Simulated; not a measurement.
`[CH3][GeH]([Cl])[CH]=O` + `F[SiH]` → `[CH3][GeH]([F])[CH]=O` + `[SiH]Cl`  (redistribution)

Computed with an electronic-structure code on PBE0-D4/def2-TZVP structures; ΔE is electronic, products minus reactants. CBS: MP2 limit from def2 TZ/QZ plus the TZ coupled-cluster correction, frozen cores. This one scheme is used for every species. DFT in def2-TZVPP. B3LYP here is the variant with VWN-RPA as its local correlation; programs differ in this. For Ge outer-core shells are correlated without core-valence functions, which leaves a few kJ/mol of doubt a bond. Scalar relativity is left out up to krypton. One conformer a species, not always the lowest.

`[CH3][GeH]([Cl])[CH]=O`:

Z-matrix (Å, degrees):
```
C
Ge 1 1.937
H 1 1.090 2 110.3
H 1 1.091 2 109.0 3 120.1
H 1 1.090 2 109.6 3 -120.5
Cl 2 2.165 1 109.7 3 68.7
C 2 2.007 1 110.6 3 -175.6
H 2 1.538 1 113.7 3 -50.5
O 7 1.200 2 120.6 1 39.0
H 7 1.114 2 118.5 1 -140.3
```

`F[SiH]`:

```xyz
3

F     0.583   -1.020   -0.400
Si   -0.591    0.085   -0.369
H     0.007    0.935    0.768
```

`[CH3][GeH]([F])[CH]=O`:

Cartesian coordinates in Å:
```
C 0.729 1.105 0.740
Ge -0.386 -0.443 0.423
F -2.046 0.001 0.753
C -0.371 -0.974 -1.508
O 0.667 -1.091 -2.101
H 0.323 1.965 0.206
H 0.772 1.332 1.805
H 1.737 0.905 0.374
H -0.083 -1.648 1.331
H -1.342 -1.153 -2.025
```

`[SiH]Cl`:

Cartesian coordinates in Å:
```
Si 0.771 0.278 -0.096
Cl -0.608 -0.251 1.364
H -0.163 -0.027 -1.268
```

```tsv
level	ΔE (kcal/mol)	difference from CCSD(T)/CBS
PBE-D4	9.5	-1.7
r2SCAN-D4	9.9	-1.3
PBE0-D4	10.2	-1.0
B3LYP-D4	10.8	-0.4
ωB97X-V	10.8	-0.4
ωB97M-V	11.0	-0.2
B2PLYP	10.7	-0.5
PBE	9.1	-2.1
r2SCAN	9.8	-1.4
PBE0	9.8	-1.4
B3LYP	10.1	-1.1
HF/def2-TZVPP	11.2	0.0
MP2/def2-TZVPP	11.8	0.6
SCS-MP2/def2-TZVPP	11.5	0.3
CCSD/def2-TZVPP	11.5	0.3
CCSD(T)/def2-TZVPP	11.3	0.1
HF/def2-QZVPP	11.3	0.1
MP2/def2-QZVPP	11.8	0.6
SCS-MP2/def2-QZVPP	11.4	0.2
HF/CBS(def2)	11.3	0.1
MP2/CBS(def2)	11.7	0.5
CCSD/CBS(def2)	11.4	0.2
CCSD(T)/CBS	11.2	0
```

Largest T1 diagnostic among the species: 0.015.

CCSD(T)/CBS has its own doubt, a few kJ/mol and more with outer-core shells, so smaller differences from it don't rank the levels.

Wall-clock times of runs on species here (3 to 10 atoms): PBE-D4/def2-TZVPP single point (4 runs), 0.45 to 2.3 s each on 2 to 4 threads; B97M-V/def2-TZVPP single point (2 runs), 1.2 to 3.1 s each on 2 threads; r2SCAN-D4/def2-TZVPP single point (4 runs), 1 to 4.5 s each on 2 to 4 threads; wB97M-V/def2-TZVPP single point (4 runs), 1.6 to 11 s each on 2 to 4 threads; PBE0-D4/def2-TZVP relaxation (4 runs), 3 to 75 s each on 2 to 4 threads; CCSD(T)/def2-TZVPP single point (4 runs), 0.75 s to 3.4 min each on 2 to 4 threads. The processor was Arm Neoverse V2 (where recorded). Some hosts were shared, and the program was a development build.
